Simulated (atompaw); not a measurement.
# Reading a pseudo-wave (curium (Cm))

Columns: radius, all-electron u(r) and pseudo u(r) of the 6s shell (level -56.28 eV) of curium in the configuration [Xe] 4f14 5d10 5f7 6s2 6p6 6d1 7s2 7p0; LDA (PW92), scalar-relativistic, PAW (atompaw) scheme, atompaw 4.2.0.5.

```json
{"r (bohr)": "0.115", "all-electron": "-0.2632", "pseudo": "0.1716"}
{"r (bohr)": "0.231", "all-electron": "0.4071", "pseudo": "0.3414"}
{"r (bohr)": "0.346", "all-electron": "-0.0779", "pseudo": "0.5032"}
{"r (bohr)": "0.462", "all-electron": "-0.5558", "pseudo": "0.6558"}
{"r (bohr)": "0.577", "all-electron": "-0.4853", "pseudo": "0.7923"}
{"r (bohr)": "0.692", "all-electron": "-0.0916", "pseudo": "0.9095"}
{"r (bohr)": "0.808", "all-electron": "0.3572", "pseudo": "1.0032"}
{"r (bohr)": "0.923", "all-electron": "0.7099", "pseudo": "1.0676"}
{"r (bohr)": "1.038", "all-electron": "0.9313", "pseudo": "1.1001"}
{"r (bohr)": "1.154", "all-electron": "1.0342", "pseudo": "1.0991"}
{"r (bohr)": "1.269", "all-electron": "1.0463", "pseudo": "1.0654"}
{"r (bohr)": "1.385", "all-electron": "0.9985", "pseudo": "1.0020"}
{"r (bohr)": "1.500", "all-electron": "0.9163", "pseudo": "0.9166"}
{"r (bohr)": "1.615", "all-electron": "0.8176", "pseudo": "0.8176"}
{"r (bohr)": "1.731", "all-electron": "0.7135", "pseudo": "0.7135"}
{"r (bohr)": "1.846", "all-electron": "0.6135", "pseudo": "0.6135"}
{"r (bohr)": "1.962", "all-electron": "0.5202", "pseudo": "0.5202"}
{"r (bohr)": "2.077", "all-electron": "0.4374", "pseudo": "0.4374"}
{"r (bohr)": "2.192", "all-electron": "0.3648", "pseudo": "0.3648"}
{"r (bohr)": "2.308", "all-electron": "0.3019", "pseudo": "0.3019"}
{"r (bohr)": "2.423", "all-electron": "0.2488", "pseudo": "0.2488"}
{"r (bohr)": "2.538", "all-electron": "0.2042", "pseudo": "0.2042"}
{"r (bohr)": "2.654", "all-electron": "0.1667", "pseudo": "0.1667"}
{"r (bohr)": "2.769", "all-electron": "0.1358", "pseudo": "0.1358"}
{"r (bohr)": "2.885", "all-electron": "0.1102", "pseudo": "0.1102"}
{"r (bohr)": "3.000", "all-electron": "0.0894", "pseudo": "0.0894"}
```

Problem. How many radial nodes do the two functions have?

Solution. The all-electron 6s function has n − l − 1 = 5 (the table is too coarse to show those close to the nucleus); the pseudo-wave has 0, since the states of the same l below it are removed with the core.

Problem. At about which radius was the pseudo-wave matched?

Solution. 1.65 bohr. The columns agree to 0.0005 from 1.50 bohr on; several derivatives are matched, so the curves merge somewhat inside the radius.

Problem. Where does each function peak?

Solution. Outermost all-electron maximum near 1.27 bohr, pseudo maximum near 1.04 bohr (to the table’s step).

Problem. Is the pseudo-wave norm-conserving?

Solution. No, it belongs to a PAW set: the norm inside the radius is not constrained, and the difference is carried by the augmentation charge.

The atompaw run behind this needed 15 s (wall time) on one thread (processor not recorded).
